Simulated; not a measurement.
Results of a calculation; reference values are marked as such.
Hs XVIII, configuration [Rn] 5f5.

Code: a radial shooting solver on a logarithmic mesh with Libxc functionals. Model: Dirac Kohn-Sham, PBE, spin-unpolarised, spherical densities, point nucleus; open shells are shared between the two j in proportion to 2j + 1.

Energy parts (hartree):
| part | energy |
|---|---|
| total | -42863.5807 |
| kinetic | 59929.4076 |
| electron-nucleus | -116298.1911 |
| Hartree | 14142.9363 |
| exchange-correlation | -637.7335 |

Orbitals (lengths in bohr, moments of r in powers of bohr; r(90%) holds 90 % of the orbital's charge):
orbital     occ.  eigenvalue (hartree)  r(90%)
1s1/2          2             -6426.808  0.0198
2s1/2          2             -1294.414  0.0692
2p1/2          2             -1252.862  0.0589
2p3/2          4             -927.0745  0.0759
3s1/2          2             -353.5374   0.169
3p1/2          2             -335.0867   0.161
3p3/2          4             -256.9114   0.192
3d3/2          4             -230.4740   0.171
3d5/2          6             -216.5826   0.179
4s1/2          2             -108.8861   0.349
4p1/2          2             -100.2960   0.349
4p3/2          4             -78.28029   0.406
4d3/2          4             -65.58107   0.404
4d5/2          6             -61.90241   0.419
4f5/2          6             -45.24106   0.403
4f7/2          8             -44.17110   0.410
5s1/2          2             -37.25917   0.676
5p1/2          2             -33.53866   0.695
5p3/2          4             -27.19220   0.801
5d3/2          4             -21.87481   0.855
5d5/2          6             -20.90889   0.885
5f5/2    2.14286             -14.53353    1.01
5f7/2    2.85714             -14.30884    1.02
6s1/2          2             -15.68435    1.26
6p1/2          2             -14.19644    1.32
6p3/2          4             -12.31476    1.50

The highest occupied level is 6p3/2 at -335.10 eV. Summed over all electrons, <r^2> = 21.46 bohr^2, which gives a Langevin (diamagnetic) susceptibility term of -17 x 10^-6 cm^3/mol. For comparison, the ionisation energy in NIST's Atomic Spectra Database is 409 eV (theoretical). In exact Kohn-Sham theory the highest level is minus the ionisation energy, but local and semilocal functionals leave it too shallow, through self-interaction and a potential that decays too fast; potentials with the right tail come closer. The density falls to 0.001 e/bohr^3 at r = 2.17 bohr.

Beside tabulated values, note that spin-unpolarised runs miss the spin-polarisation part of the exchange energy of open shells.

The calculation behind this needed 0.21 s (wall time) on one thread (processor not recorded).
